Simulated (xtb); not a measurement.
xtb input (GFN1-xTB):

```bash
xtb mol.xyz --gfn 1 --sp --chrg 1 --uhf 0
```
mol.xyz:
```
13

C     -1.94066977    -0.20121438    -0.31648920
C     -0.62923603    -0.04730212     0.46914420
C      0.51162928     0.04847064    -0.49660367
O      1.82473023     0.25090033     0.33402368
H     -1.93813166    -1.10196070    -0.93088562
H     -2.12155977     0.66026270    -0.95969761
H     -2.76997795    -0.27577569     0.38432706
H     -0.66563911     0.85062281     1.08836225
H     -0.49501407    -0.91382610     1.12395151
H      0.50525323     0.94365504    -1.11189190
H      0.68600474    -0.84917172    -1.08515396
H      2.64514613     0.25645477    -0.19366755
H      1.90573590    -0.37718851     1.07615838
```

End of the output:

```
         :::::::::::::::::::::::::::::::::::::::::::::::::::::
         ::                     SUMMARY                     ::
         :::::::::::::::::::::::::::::::::::::::::::::::::::::
         :: total energy             -15.394164371707 Eh    ::
         :: gradient norm              0.030250163709 Eh/a0 ::
         :: HOMO-LUMO gap              6.048850610777 eV    ::
         ::.................................................::
         :: SCC energy               -15.568898711040 Eh    ::
         :: -> electrostatic           0.136172360713 Eh    ::
         :: repulsion energy           0.178114148622 Eh    ::
         :: dispersion energy         -0.003379809289 Eh    ::
         :: halogen bond corr.         0.000000000000 Eh    ::
         :: add. restraining           0.000000000000 Eh    ::
         :: total charge               1.000000000000 e     ::
         :::::::::::::::::::::::::::::::::::::::::::::::::::::

           -------------------------------------------------
          |                Property Printout                |
           -------------------------------------------------

    * Orbital Energies and Occupations

         #    Occupation            Energy/Eh            Energy/eV
      -------------------------------------------------------------
         1        2.0000           -1.0935365             -29.7566
         2        2.0000           -0.9378716             -25.5208
         3        2.0000           -0.9352445             -25.4493
         4        2.0000           -0.8700466             -23.6752
         5        2.0000           -0.8473992             -23.0589
         6        2.0000           -0.8080130             -21.9872
         7        2.0000           -0.7838539             -21.3297
         8        2.0000           -0.7619338             -20.7333
         9        2.0000           -0.7262912             -19.7634
        10        2.0000           -0.7039680             -19.1559
        11        2.0000           -0.6795717             -18.4921
        12        2.0000           -0.6598338             -17.9550
        13        2.0000           -0.6538480             -17.7921 (HOMO)
        14                         -0.4315568             -11.7433 (LUMO)
        15                         -0.3550637              -9.6618
        16                         -0.3311302              -9.0105
        17                         -0.3008921              -8.1877
Note: The following floating-point exceptions are signalling: IEEE_DENORMAL
normal termination of xtb
        18                         -0.2878736              -7.8334
        19                         -0.2756323              -7.5003
        20                         -0.2727270              -7.4213
        21                         -0.2385717              -6.4919
        22                         -0.2054591              -5.5908
        23                         -0.2038007              -5.5457
        24                         -0.0851542              -2.3172
       ...                                ...                  ...
        34                          0.3022616               8.2250
      -------------------------------------------------------------
                  HL-Gap            0.2222912 Eh            6.0489 eV
             Fermi-level           -0.5427024 Eh          -14.7677 eV

  Mulliken/CM5 charges         n(s)   n(p)   n(d)
     1C    -0.08097 -0.23244   1.012  3.069  0.000
     2C    -0.05627 -0.16693   1.033  3.023  0.000
     3C     0.18627  0.08924   1.070  2.744  0.000
     4O    -0.43924 -0.80221   1.693  4.746  0.000
     5H     0.05570  0.10746   0.944  0.000  0.000
     6H     0.05830  0.11010   0.942  0.000  0.000
     7H     0.07898  0.13056   0.921  0.000  0.000
     8H     0.07147  0.12846   0.929  0.000  0.000
     9H     0.05613  0.11254   0.944  0.000  0.000
    10H     0.09587  0.15850   0.904  0.000  0.000
    11H     0.07818  0.13942   0.922  0.000  0.000
    12H     0.45147  0.61582   0.549  0.000  0.000
    13H     0.44410  0.60948   0.556  0.000  0.000

Wiberg/Mayer (AO) data.
largest (>0.10) Wiberg bond orders for each atom

 ---------------------------------------------------------------------------
     #   Z sym  total        # sym  WBO       # sym  WBO       # sym  WBO
 ---------------------------------------------------------------------------
     1   6 C    3.982 --     2 C    0.990     5 H    0.985     6 H    0.985
                             7 H    0.978
     2   6 C    3.975 --     3 C    1.022     1 C    0.990     8 H    0.973
                             9 H    0.973
     3   6 C    3.711 --     2 C    1.022    11 H    0.978    10 H    0.974
                             4 O    0.702
     4   8 O    2.297 --    13 H    0.787    12 H    0.784     3 C    0.702
     5   1 H    0.996 --     1 C    0.985
     6   1 H    0.996 --     1 C    0.985
     7   1 H    0.995 --     1 C    0.978
     8   1 H    0.998 --     2 C    0.973
     9   1 H    1.000 --     2 C    0.973
    10   1 H    0.999 --     3 C    0.974
    11   1 H    1.001 --     3 C    0.978
    12   1 H    0.801 --     4 O    0.784
    13   1 H    0.812 --     4 O    0.787
 ---------------------------------------------------------------------------

Topologies differ in total number of bonds
Writing topology from bond orders to xtbtopo.mol

 dipole moment from electron density (au)
     X       Y       Z
   2.6454  -0.4209   0.1072  total (Debye):    6.814

           -------------------------------------------------
          | TOTAL ENERGY              -15.394164371707 Eh   |
          | GRADIENT NORM               0.030250163709 Eh/α |
          | HOMO-LUMO GAP               6.048850610777 eV   |
           -------------------------------------------------

------------------------------------------------------------------------
------------------------------------------------------------------------
 total:
 SCF:
```
